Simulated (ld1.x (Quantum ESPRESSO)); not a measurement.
## Building the ultrasoft potential for C (Z = 6) (PBE, scalar-relativistic).

```json
{
  "Element": "carbon (C)",
  "Generator": "ld1.x (Quantum ESPRESSO) 7.5",
  "Type": "ultrasoft",
  "Functional": "PBE",
  "Relativity": "scalar-relativistic",
  "Frozen core": "[He]",
  "Valence charge": "4",
  "Reference configuration": "2s1.5 2p2.5",
  "Partial waves": "2s (bound): rcut 1.10, rcutus 1.45 bohr; 2s channel at -0.45 Ry: rcut 1.10, rcutus 1.45 bohr; 2p (bound): rcut 2.15, rcutus 2.35 bohr; 2p channel at 1.9 Ry: rcut 2.15, rcutus 2.35 bohr; 3d channel at -0.15 Ry: rcut 2.45, rcutus 2.70 bohr",
  "Local potential": "all-electron potential smoothed inside 1.15 bohr (lloc = -1)",
  "Core correction": "a·sin(br)/r model core inside 1.15 bohr",
  "Augmentation charge": "PSQ, radius 1.05 bohr"
}
```

Is the overlap operator S = 1 + Σ q|β⟩⟨β| positive definite (Bessel basis up to 400 Ry)?

No: its lowest eigenvalue is -13.948, in the d channel, so the generalised eigenproblem breaks down once the basis is large enough.

Tests: 2s2 2p2; 2s2 2p1; 2s2 2p0; 2s1 2p3; 2s2 2p1.5; 2s1 2p2; 2s2 2p2.3. Which has the largest error in its energy relative to the reference configuration, and how large is it?

2s2 2p0, with +107 meV (all-electron minus pseudo) on +30.78 eV.

The ghost test of this file was not conclusive. Its overlap operator is not positive definite in a basis up to 400 Ry (lowest eigenvalue d -13.95), so the file is unfit for use: the generalised eigenproblem breaks down once the basis is large enough, and its test numbers describe a broken file.

Run time: the run behind this took 2.7 s of wall time on one thread (processor not recorded).
